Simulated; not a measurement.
Reading a saddle point

A first-order saddle point of SiH6Se, singlet, PBE0-D4/def2-TZVP, with one imaginary mode of 1193i cm⁻¹:

| atom | x (Å) | y (Å) | z (Å) |
| --- | --- | --- | --- |
| Si1 | -0.1198 | -0.2964 | -0.7471 |
| H2 | -0.3659 | -1.1643 | 0.7002 |
| H3 | 1.1861 | -0.8519 | -1.1518 |
| H4 | -1.2114 | -1.2096 | -1.2197 |
| H5 | -0.5090 | 1.0007 | -1.3582 |
| H6 | 0.1417 | -0.4425 | 1.0787 |
| Se7 | 1.0723 | 1.1549 | 1.1707 |
| H8 | -0.1938 | 1.8093 | 1.5271 |

Computed with an electronic-structure code (basis: def2-TZVPP and def2-QZVPP); correlated methods freeze the cores. Filled d shells of the heavier atoms are correlated. The def2 sets are not built for correlating such inner shells, so the correlated values are less sure here. Extrapolation: Hartree–Fock as exp(−7.88 √X), correlation as X^−2.97.

(1) Which contacts change along the imaginary mode, and what lies on either side? (A judgement: the text doesn't fix the answer.)

(2) Which side is lower, and how far does the saddle lie above each? (To be estimated.)

No T1 diagnostic of these runs exceeds 0.012.

Answers

(1) The calculation gives: The step is H₂Se + SiH₄ → SiH₄Se ([SiH3][SeH]) + H₂, with the molecules in contact on both sides. Shortening one way: Si1–Se7, H2–H6; lengthening the same way: Si1–H2, H6–Se7.
```
   pair  one side (Å)  saddle (Å)  other side (Å)
Si1–Se7          3.87        2.68            2.28
  H2–H6          3.37        0.96            0.75
 Si1–H2          1.48        1.71            3.92
 H6–Se7          1.47        1.85            3.30
```

(2) By the calculation: The side with Si1–Se7, H2–H6 short is lower by 36.8 kJ/mol; the saddle lies 244.1 kJ/mol above it and 207.4 kJ/mol above the other (CCSD(T) at an estimated basis limit (MP2 extrapolated from triple and quadruple zeta, plus CCSD(T) − MP2 in triple zeta); electronic energies).

Labels in which every atom is bracketed show which atoms are joined, not bond orders.

For scale, one of the runs: CCSD(T)/def2-TZVPP, 174 basis functions, launched by `dft run in.yaml --threads 2 --pin off --events-out ev --progress --plain --max-ram 4352MiB`. Time: 39 s of wall clock on 2 CPU threads of an Arm Neoverse V1; the host was shared. Peak host memory: 1.5 GiB.
